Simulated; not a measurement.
`C[S][Sn][NH2]` + `[SiH3][N]([SiH3])[Ag]` → `[NH2][Sn][N]([SiH3])[SiH3]` + `C[S][Ag]`  (redistribution)

Program: an electronic-structure code. Geometries: PBE0-D4/def2-TZVP. ΔE: electronic, gas phase. CCSD(T)/CBS is the MP2 limit (def2-TZVPP, def2-QZVPP) plus CCSD(T) − MP2 in def2-TZVPP, frozen cores. Functionals use def2-TZVPP. HSE06 is defined as in plane-wave codes. def2 core potentials past Kr. For Ag, Sn outer-core shells are correlated without core-valence functions, which leaves a few kJ/mol of doubt a bond. Each species was taken in one conformer, which may not be the lowest.

| level | ΔE (kJ/mol) | difference from CCSD(T)/CBS |
| --- | --- | --- |
| revPBE-D4 | -44.0 | 1.9 |
| r2SCAN0-D4 | -42.3 | 3.6 |
| ωB97X-V | -38.7 | 7.2 |
| ωB97M-V | -40.6 | 5.3 |
| PBE | -44.3 | 1.6 |
| PBE0 | -42.0 | 3.9 |
| r2SCAN0 | -41.7 | 4.2 |
| HSE06 | -42.1 | 3.8 |
| CAM-B3LYP | -40.2 | 5.7 |
| LC-ωPBE | -36.5 | 9.4 |
| MP2/def2-SVP | -35.9 | 10.0 |
| CCSD(T)/def2-SVP | -38.6 | 7.3 |
| HF/def2-TZVPP | -32.9 | 13.0 |
| SCS-MP2/def2-QZVPP | -40.4 | 5.5 |
| MP2/CBS(def2) | -45.8 | 0.1 |
| CCSD/CBS(def2) | -45.1 | 0.8 |
| CCSD(T)/CBS | -45.9 | 0 |

Largest T1 diagnostic among the species: 0.022, so the coupled-cluster value is less sure than usual.

At CCSD(T), def2-SVP lies +7.3 kJ/mol from the extrapolated value and def2-TZVPP +6.8 kJ/mol. Leaving LDA and LC-ωPBE aside and taking each functional with its dispersion term where it has one, the values, not all of them listed here, spread over 7.0 kJ/mol, from BLYP-D4 to ωB97X-V. LDA lies −5.5 kJ/mol from PBE without D4. In def2-TZVPP, CCSD(T) changes the Hartree–Fock value by −6.1 kJ/mol (the triples alone add −0.8 kJ/mol) and MP2 changes it by −6.0 kJ/mol.

CCSD(T)/CBS has its own doubt, a few kJ/mol and more with outer-core shells, so smaller differences from it don't rank the levels.

Wall-clock times of runs on species here (6 to 13 atoms): BLYP-D4/def2-TZVPP single point (4 runs), 1.6 to 3.4 s each; r2SCAN0-D4/def2-TZVPP single point (4 runs), 2.9 to 4.9 s each; B97M-V/def2-TZVPP single point (4 runs), 4.3 to 8.5 s each; PBE0-D4/def2-TZVP vibrational analysis (4 runs), 74 s to 2.8 min each. They ran on 2 to 4 threads of various AMD EPYC, Arm Neoverse and Intel Xeon processors. The hosts were shared with other jobs. The program was a development build.
